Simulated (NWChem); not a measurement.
```
             SMILES           formula       geometry optimised at
-  ----------------  ----------------  --------------------------
A  [Si](C=O)(O)(O)O           CH4O4Si  B3LYP/6-31G* (spherical d)
B   [O]([Sn][NH2])C  CH5NOSn, singlet         PBE-D3(BJ)/def2-SVP
C    [Cl][MoH4][Cl]           MoH4Cl2               PBE0/def2-SVP
D         [Cl][PbH]    PbHCl, singlet               PBE0/def2-SVP
```

Rank by dipole moment, lowest first, as NWChem gives it at B3LYP/def2-SVP; def2 core potentials past Kr. Flexible species stand in one conformer each, which need not be the lowest.

C (0.65 D), A (1.71 D), B (2.19 D), D (3.53 D)
